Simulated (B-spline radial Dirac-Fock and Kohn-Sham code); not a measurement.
**Hs⁸⁸⁺: eigenvalues, ΔSCF and the reference**

System: hassium as Hs⁸⁸⁺, configuration [Ar] 3d2 (predicted ground configuration).

The density-functional columns are spherical, spin-unpolarised Dirac-Kohn-Sham results without Breit or QED terms: −ε is minus the orbital energy of the initial state and ΔSCF the difference of two total energies. The reference in the last column comes from relaxed Dirac-Fock hole states (ΔSCF) with Breit and QED corrections and a finite nucleus. All numbers are from a radial B-spline solver, in eV; a selection of levels is shown. For the 1s level of heavy atoms much of the gap between ΔSCF and the reference is the Breit and QED part, -1318.2 eV here; for other levels the error of the functional can be larger.

```tsv
level	LDA −ε	LDA ΔSCF	Dirac-Fock
K (1s)	181712.0	182815.3	181465.8
L1 (2s)	42737.1	43003.8	42940.8
L2 (2p1/2)	41874.0	42217.5	41958.9
L3 (2p3/2)	32944.0	33192.3	33123.1
M1 (3s)	16468.3	16575.2	16582.4
M2 (3p1/2)	16119.4	16235.8	16173.2
M3 (3p3/2)	13735.8	13833.1	13814.5
M4,5 (3d)	13002.5	13114.4	13101.2
```

Values without a named source are computed, but for edge energies of neutral atoms, which are taken from tables.
